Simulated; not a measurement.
All-electron atom: Gd+ in [Xe] 4f7 5d1 6s1. Method: scalar-relativistic Kohn-Sham, BLYP, spin-polarised, spherical densities, finite nucleus; open shells are filled with parallel spins first (spin-orbit coupling, left out, can overturn this in heavy ions); Fermi nuclear charge, rms radius 5.1569 fm; computed with a radial shooting solver on a logarithmic mesh with Libxc functionals.

Local quantities along the radius. ELF = 1/(1 + alpha^2) is the electron localisation function; alpha = (tau - tau_W)/tau_unif compares the Pauli kinetic energy density with that of the uniform gas (summed over spins); 4 pi r^2 rho is in e/bohr; r v_xc is r times the local exchange-correlation potential of spin up (hartree bohr). tau is taken from the large components.

r (bohr)    ELF    alpha  4 pi r^2 rho   r v_xc
0.001681  0.999  0.02578         9.468  -0.1509
0.002278  0.999  0.02838         15.01  -0.1795
0.003087  0.999  0.03285         23.15  -0.2161
0.004184  0.998  0.04049         34.41  -0.2611
0.00567   0.997  0.05409         48.68  -0.3140
0.007684  0.994  0.08004         64.43  -0.3723
0.01041   0.982   0.1346         78.20  -0.4311
0.01411   0.936   0.2625         85.20  -0.4828
0.01913   0.750   0.5771         82.86  -0.5200
0.02592   0.421    1.173         76.31  -0.5449
0.03513   0.339    1.395         78.72  -0.5918
0.04762   0.568   0.8717         96.96  -0.7272
0.06453   0.743   0.5888         113.2  -0.8596
0.08746   0.611   0.7984         103.0  -0.9043
0.1195    0.340    1.394         85.26  -0.9066
0.1619    0.561   0.8848         95.50   -1.089
0.2195    0.743   0.5877         93.57   -1.215
0.2974    0.383    1.269         54.69   -1.101
0.4031    0.345    1.377         43.05   -1.152
0.5463    0.729   0.6097         49.30   -1.410
0.7404    0.564   0.8800         31.03   -1.333
1.003     0.329    1.429         15.34   -1.182
1.36      0.573   0.8635         10.10   -1.152
1.843     0.560   0.8857         5.152   -1.014
2.498     0.252    1.724         1.798  -0.8286
3.385     0.331    1.422        0.6988  -0.7378
4.588     0.517   0.9671        0.2547  -0.5710
6.218     0.267    1.657       0.04537  -0.3807
8.427     0.017    7.623      0.002792  -0.2412

On this mesh the ELF has minima near r = 0.030, 0.12, 0.35, 1.0, 2.9 bohr, which separate the shells, and maxima near 0.065 (0.74), 0.22 (0.74), 0.55 (0.73), 1.6 (0.63), 4.6 (0.52).

Run time: the run behind this took 0.29 s (wall time) on one thread (processor not recorded).
